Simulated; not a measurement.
One geometry of `C[O][Ga]([NH2])[F]`, several functionals.

```yaml
crystal:
  periodic: [false, false, false]
  atoms:
    - {symbol: C, position_ang: [-0.155061, -0.789049, -1.546068]}
    - {symbol: O, position_ang: [-0.265784, -1.308353, -0.243011]}
    - {symbol: Ga, position_ang: [-0.063390, -0.289171, 1.188141]}
    - {symbol: N, position_ang: [0.209383, 1.492144, 1.201561]}
    - {symbol: F, position_ang: [-0.254518, -1.116887, 2.712339]}
    - {symbol: H, position_ang: [-0.758058, 0.115899, -1.696881]}
    - {symbol: H, position_ang: [0.884236, -0.554515, -1.809078]}
    - {symbol: H, position_ang: [-0.513518, -1.546839, -2.248163]}
    - {symbol: H, position_ang: [0.540352, 1.983202, 0.388879]}
    - {symbol: H, position_ang: [0.459359, 1.962368, 2.055183]}
basis:
  gaussian: {orbitals: def2-TZVPP}
hamiltonian: {xc: {name: revPBE}, dispersion: d4}
output: {orbitals: {seedname: orbitals}}
```

```sh
$ dft run in.yaml --threads 4 --pin off --events-out ev --progress --plain --max-ram 10444MiB
```

Output, abridged:

```
Functional definition: revPBE
1305 factors; their error is unknown
mean field evaluation 1: about -59729.1329 eV, gradient 1.1e2 eV
mean field evaluation 2: about -59656.5224 eV, gradient 2.1e2 eV
mean field evaluation 4: about -59748.3685 eV, gradient 2.6e1 eV
mean field evaluation 8: about -59749.5316 eV, gradient 4.2e-1 eV
mean field evaluation 16: about -59749.5046 eV, gradient 2.2e-4 eV
mean field -59749.50459641 eV, -2195.7537942494 hartree, gradient 1.7e-5 eV, S^2 0.000000; 0 other end points of the search recorded, 0 dependent functions left out
reference -59749.50465187 eV, -2195.7537962875 hartree; 33, 33 occupied and 209, 209 virtual orbitals, 1305 factors
Total energy: -59750.03606797 eV, -2195.7733254689 hartree
```

Hardware: 4 threads of an Arm Neoverse V2 on a shared host. Wall time 1.6 s, peak host memory 0.3 GiB.

With the line `hamiltonian: {xc: {name: r2SCAN0}, dispersion: d4}` (abridged; 4.2 s):

```
Functional definition: r2SCAN0
mean field evaluation 16: about -59750.2708 eV, gradient 5.6e-5 eV
mean field -59750.27076879 eV, -2195.7819505651 hartree, gradient 5.6e-5 eV, S^2 0.000000
Total energy: -59750.32329061 eV, -2195.7838807063 hartree
```

With the line `hamiltonian: {xc: hse06, dispersion: d4}` (abridged; 3 s):

```
Functional definition: HSE06
mean field evaluation 16: about -59740.7414 eV, gradient 1.7e-4 eV
mean field -59740.74141386 eV, -2195.4317532305 hartree, gradient 3.2e-5 eV, S^2 0.000000
Total energy: -59740.88414669 eV, -2195.4369985653 hartree
```

The same input with `hamiltonian: {xc: {name: r2SCANh}, dispersion: d4}` (abridged; 4.7 s):

```
Functional definition: r2SCANh
mean field evaluation 16: about -59751.2905 eV, gradient 4.7e-4 eV
mean field -59751.29049225 eV, -2195.8194247108 hartree, gradient 1.5e-5 eV, S^2 0.000000
Total energy: -59751.33800281 eV, -2195.8211706919 hartree
```

With the line `hamiltonian: {xc: lda}` (abridged; 1.1 s):

```
Functional definition: SPW92
mean field evaluation 16: about -59619.0043 eV, gradient 2.3e-4 eV
mean field -59619.00433722 eV, -2190.9579981804 hartree, gradient 7.3e-5 eV, S^2 0.000000
Total energy: -59619.00437871 eV, -2190.9579997049 hartree
```

The same input with `hamiltonian: {xc: {name: B2PLYP}}` (abridged; 4.5 s):

```
Functional definition: B2PLYP
mean field evaluation 16: about -59731.3701 eV, gradient 8.1e-5 eV
mean field -59731.37006677 eV, -2195.0873625770 hartree, gradient 7.4e-6 eV, S^2 0.000000
13 core orbitals not correlated: weight in the atoms' cores, before any rotation towards them, 1.000 or more for the frozen orbitals, at most 0.000 for the correlated occupied ones
second order -36.29093580 eV of doubles, -0.00000000 eV of singles
Total energy: -59741.16879074 eV, -2195.4474590411 hartree
```

HSE06 is the plane-wave form, built on full-range PBE exchange.
